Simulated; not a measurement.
Starting geometry of a relaxation: In(Me)3 (intended: SMILES [CH3][In]([CH3])[CH3]), torsions set: C2-In1-C6-H7 = 120 deg, C2-In1-C10-H11 = 90 deg.

```xyz
13

In    -0.0080     0.0046     0.0090
C     -1.5431    -1.6162    -0.2374
H     -1.2326    -2.3204    -1.0089
H     -2.4973    -1.1791    -0.5305
H     -1.6729    -2.1601     0.6974
C     -0.1522     1.8863    -1.2042
H     -0.2473     2.7548    -0.5528
H     -1.0288     1.8389    -1.8493
H      0.7384     2.0041    -1.8207
C      1.6965    -0.2688     1.4433
H      2.5410    -0.7323     0.9351
H      1.3981    -0.9073     2.2746
H      2.0084     0.6958     1.8441
```
Charge 0, spin multiplicity 1.

### Question
What does the optimisation end at, by PBE0/def2-TZVP with def2 ECPs, restricted?

### Answer
After 22 energy evaluations the energy has fallen by 10.15 kJ/mol and the intended bonds are there. The end point (C1): not proven a minimum (small imaginary modes left: 14i cm⁻¹). The set torsions now read 109, 85°.

Final geometry:
```xyz
13

In    -0.0132     0.0029     0.0078
C     -1.5024    -1.5541    -0.2071
H     -1.2283    -2.2041    -1.0429
H     -2.4847    -1.1310    -0.4246
H     -1.5694    -2.1707     0.6904
C     -0.1493     1.8154    -1.1695
H     -0.4239     2.6523    -0.5217
H     -0.8977     1.7318    -1.9583
H      0.8165     2.0539    -1.6202
C      1.6376    -0.2573     1.3854
H      2.4377    -0.8152     0.8906
H      1.3312    -0.8263     2.2648
H      2.0460     0.7025     1.7052
```

Bonds are judged by distance (1.2 times the sum of covalent radii, 1.32 for bridging hydrogen, 1.5 where pieces are held stiffly; atoms across a flat four-ring of two O, N, S or halogen bridges, and doubly bridged s-block atoms, are not joined).
